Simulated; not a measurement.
Consider the redistribution: `C=N[SiH2]O[SiH3]` + `C=[CH][AlH][NH2]` → `C=C[SiH2]O[SiH3]` + `C=[N][AlH][NH2]`.

Isolated molecules relaxed with PBE0-D4/def2-TZVP; ΔE leaves out vibrations. CBS: MP2 limit from def2 TZ/QZ plus the TZ coupled-cluster correction, frozen cores. Functionals use def2-TZVPP. B3LYP here is the variant with VWN-RPA as its local correlation; programs differ in this. One conformer a species, not always the lowest.

Is it downhill or uphill in electronic energy at CCSD(T)/CBS, and by how much? (Estimate.)

Computed: Downhill: ΔE = -16.7 kJ/mol.

What do these levels give: PBE0-D4, r2SCAN0-D4, ωB97X-V, B2PLYP, B3LYP, r2SCANh, LC-ωPBE, RPA@PBE/def2-TZVPP, HF/def2-TZVPP, MP2/def2-TZVPP, HF/def2-QZVPP, MP2/def2-QZVPP? (Estimate.)

The program gave: PBE0-D4 -18.7, r2SCAN0-D4 -20.2, ωB97X-V -17.6, B2PLYP -18.4, B3LYP -19.6, r2SCANh -20.3, LC-ωPBE -20.2, RPA@PBE/def2-TZVPP -13.6, HF/def2-TZVPP -17.3, MP2/def2-TZVPP -17.1, HF/def2-QZVPP -17.2, MP2/def2-QZVPP -17.5 kJ/mol.

What do rigid-rotor, harmonic-oscillator terms from PBE0-D4/def2-TZVP frequencies (298.15 K, 1 bar) make of the CCSD(T)/CBS value? (An estimate is asked.)

Computed: ΔZPE = -1.6 kJ/mol, ΔH = -17.7 kJ/mol, ΔS = -9 J/(mol·K), ΔG = -15.2 kJ/mol. Modes under 50 cm⁻¹ make the entropy rough.

Largest T1 diagnostic among the species: 0.013.

At CCSD(T), def2-SVP lies −3.5 kJ/mol from the extrapolated value and def2-TZVPP +0.7 kJ/mol. Leaving LDA and LC-ωPBE aside and taking each functional with its dispersion term where it has one, the values, not all of them listed here, spread over 3.6 kJ/mol, from r2SCAN-D4 to ωB97M-V. LDA lies −3.1 kJ/mol from PBE without D4.

Wall-clock times of runs on species here (9 to 13 atoms): LC-wPBE/def2-TZVPP single point (4 runs), 1.7 to 3.5 s each; r2SCAN0-D4/def2-TZVPP single point (4 runs), 2.7 to 7 s each; wB97M-V/def2-TZVPP single point (4 runs), 12 to 16 s each; CCSD(T)/def2-TZVPP single point (4 runs), 65 s to 4.2 min each. They ran on 2 to 4 threads of Arm Neoverse V1 (where recorded). Some hosts were shared, so the times are rough. The program was a development build.
